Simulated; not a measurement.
Species: C₄H₂FS, charge -1, multiplicity 1. It need not be the lowest isomer of its formula. Whether it binds its extra electron was not tested at this geometry. 
Coordinates optimised at B3LYP-D3(BJ)/def2-TZVP:
```
C
C 1 1.3696
H 2 1.0813 1 127.93
H 1 1.0843 2 124.77 3 0.00
C 1 1.4250 4 124.21 2 180.00
C 5 1.3649 1 120.66 4 -180.00
F 5 1.3962 6 122.26 1 -180.00
S 6 1.7300 5 103.00 7 -180.00
```
Charge -1, spin multiplicity 1.

Basis-set convergence of Hartree-Fock and CCSD correlation energies (hartree) with the program. Correlated levels leave the core frozen unless marked. Spin-orbit coupling is left out. No relativistic terms. This anion needs diffuse functions, which these sets lack.

```json
[
 {"basis": "cc-pV(D+d)Z", "functions": "103", "E(HF)": "-649.54972", "E(corr, CCSD)": "-0.87055"},
 {"basis": "cc-pV(T+d)Z", "functions": "217", "E(HF)": "-649.64120", "E(corr, CCSD)": "-1.07631"},
 {"basis": "cc-pV(Q+d)Z", "functions": "399", "E(HF)": "(withheld)", "E(corr, CCSD)": "(withheld)"}
]
```

### Question
Fill in the missing entries.

### Answer

- cc-pV(Q+d)Z, E(HF): -649.66552
- cc-pV(Q+d)Z, E(corr, CCSD): -1.14586
